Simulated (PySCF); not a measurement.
**Yb(ox): one run**

Yb(ox) (singlet in the valence; each metal's 4f electrons, 14 of them, lie in its core potential, out of spins and levels). PySCF 2.14.0, RKS PBE0, Yb lcecp-0-SVP with ECP60, O def2-SVP, C def2-SVP; non-relativistic Hamiltonian with scalar-relativistic core potentials where named; density fitting; no spin-orbit coupling. The geometry is an unrelaxed template.

```python
mol = gto.M(atom='''
Yb     0.00000     0.00000     0.00000
O      1.33000     0.00000     2.18450
O     -1.33000     0.00000     2.18450
C      0.78000     0.00000     3.33450
C     -0.78000     0.00000     3.33450
O      1.35000     0.00000     4.43450
O     -1.35000     0.00000     4.43450''',
    basis={'Yb': 'lcecp-0-SVP', 'O': 'def2-SVP', 'C': 'def2-SVP'},
    ecp={'Yb': 'lcecp-0-SVP'},
    charge=0, spin=0)
mf = dft.RKS(mol, xc='PBE0')
mf.grids.atom_grid = (50, 194)  # f atoms: unpruned, at least (60, 302)
mf = mf.density_fit()  # fitting sets: Yb AutoAux, O def2-universal-JKFIT, C def2-universal-JKFIT
mf.conv_tol = 1e-08; mf.max_cycle = 55
mf.kernel(dm0)  # dm0: free metal ions and neutral atoms
```

Run from Python with OMP_NUM_THREADS=2; the lines above give its settings. Where DIIS fails, smearing, a level shift and second-order steps follow.
It took 4.5 s on 2 threads of Arm Neoverse V1 (shared host), peak memory 0.59 GiB.

The 4f levels lie in the core potential and are missing. The gap is small, and the closed shell wasn't tested for a lower spin-broken solution.

(1) What are the Mulliken charges and spins?

An lcecp potential fixes the number of 4f electrons, so in runs with it no electron can move into or out of that shell.

Answers

(1) 
```tsv
atom	charge (e)	spin (e)
Yb1	1.119	0.000
O2	-0.471	0.000
O3	-0.471	0.000
C4	0.192	0.000
C5	0.192	0.000
O6	-0.280	0.000
O7	-0.280	0.000
```
